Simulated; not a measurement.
Reaction (ligand exchange at a Ge–Cl bond): `[CH3][Ge][Cl]` + `O[SiH3]` → `[CH3][Ge][O][SiH3]` + HCl

Computed with an electronic-structure code on PBE0-D4/def2-TZVP structures; ΔE is electronic, products minus reactants. CCSD(T)/CBS is the MP2 limit (def2-TZVPP, def2-QZVPP) plus CCSD(T) − MP2 in def2-TZVPP, frozen cores. This one scheme is used for every species. DFT in def2-TZVPP. HSE06 is defined as in plane-wave codes. For Ge outer-core shells are correlated without core-valence functions, which leaves a few kJ/mol of doubt a bond. Scalar relativity is left out up to krypton. One conformer a species, not always the lowest.

**Question.** Is it downhill or uphill in electronic energy at CCSD(T)/CBS, and by how much? (An estimate is asked.)

**Answer.** Computed: Uphill: ΔE = +27.7 kJ/mol.

**Question.** What do these levels give: r2SCAN-D4, B97M-V, r2SCAN0-D4, BHLYP-D4, BLYP, HSE06, BHLYP, MP2/def2-SVP, HF/def2-TZVPP, CCSD(T)/def2-TZVPP, SCS-MP2/def2-QZVPP, CCSD/CBS(def2)? (An estimate is asked.)

**Answer.** The calculation gave: r2SCAN-D4 32.3, B97M-V 30.4, r2SCAN0-D4 34.7, BHLYP-D4 31.0, BLYP 34.3, HSE06 39.3, BHLYP 35.1, MP2/def2-SVP 13.5, HF/def2-TZVPP 35.5, CCSD(T)/def2-TZVPP 23.0, SCS-MP2/def2-QZVPP 25.3, CCSD/CBS(def2) 29.0 kJ/mol.

Largest T1 diagnostic among the species: 0.013.

At CCSD(T), def2-SVP lies −13.5 kJ/mol from the extrapolated value and def2-TZVPP −4.8 kJ/mol. Leaving LDA and LC-ωPBE aside and taking each functional with its dispersion term where it has one, the values, not all of them listed here, spread over 10.1 kJ/mol, from CAM-B3LYP-D4 to HSE06-D4. LDA lies −5.5 kJ/mol from PBE without D4. In def2-TZVPP, CCSD(T) changes the Hartree–Fock value by −12.5 kJ/mol (the triples alone add −1.3 kJ/mol) and MP2 changes it by −11.2 kJ/mol.

Wall times of runs on species here (2 to 10 atoms): CCSD(T)/def2-QZVPP single point, 0.95 s; B3LYP-D4/def2-TZVPP single point (4 runs), 0.25 to 10 s each; B97M-V/def2-TZVPP single point (4 runs), 0.7 to 12 s each; PBE0-D4/def2-TZVP vibrational analysis (4 runs), 1.5 s to 7.9 min each. They ran on 2 threads (processor not recorded). The program was a development build.
